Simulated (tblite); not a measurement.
Problem. What does the GFN2-xTB structure of `C1(=O)CO[Si@@H]([SiH2]O1)C` look like in three dimensions?

Solution. 
```
atom  x, y, z in Å
C1     2.3687   -1.0629    0.3141
Si2    0.8363   -0.4267   -0.5927
O3    -0.3944   -1.0892    0.2678
C4    -1.7415   -0.7566    0.1744
C5    -2.1099    0.6762    0.5693
O6    -3.1774    0.9215    1.0599
O7    -1.2337    1.6252    0.3171
Si8    0.2405    1.7962   -0.4366
H9     3.2626   -0.7892   -0.2350
H10    2.3499   -2.1447    0.3984
H11    2.4547   -0.6545    1.3162
H12    0.7852   -0.9692   -1.9684
H13   -2.1051   -0.8938   -0.8545
H14   -2.3055   -1.4291    0.8279
H15    0.8934    2.7093    0.4994
H16   -0.1315    2.4965   -1.6689
```

Orientation and origin are arbitrary. Atoms count from 1 in this order. The C–O distances run from 1.200 Å (C5=O6, drawn double) to 1.391 Å (O3–C4, drawn single), a spread of 0.191 Å. The O–Si distances run from 1.641 Å (Si2–O3, drawn single) to 1.665 Å (O7–Si8, drawn single), a spread of 0.024 Å. O7 (oxygen singly bound to a carbonyl carbon) is bent (angle 138.6°). Si8 (oxygen-bound silicon) is distorted tetrahedral (angles from 99.2° to 122.0°).

Bonds between heavy atoms (Å): C1–Si2 1.891, Si2–O3 1.641, O3–C4 1.391, C4–C5 1.531, C5=O6 1.200, C5–O7 1.316, O7–Si8 1.665, Si2–Si8 2.307.

The geometry is computed with GFN2-xTB (gas phase).

Point group: C1 (no symmetry element, even within 0.4 Å). Its GFN2-xTB frequencies are all real (lowest 24 cm⁻¹). One conformer, not necessarily the lowest (C1–Si2–O3–C4 168°, Si2–O3–C4–C5 -63°, O3–C4–C5–O6 -149°, C4–C5–O7–Si8 5°).

Wall times with 16 atoms in the input: GFN2-xTB harmonic vibrations run, 1.1 s; GFN2-xTB geometry optimisation, 1.7 s. They ran on one thread of Arm Neoverse N1. Each time covers all that its run computed. The hosts were shared with other jobs, which can slow a run.
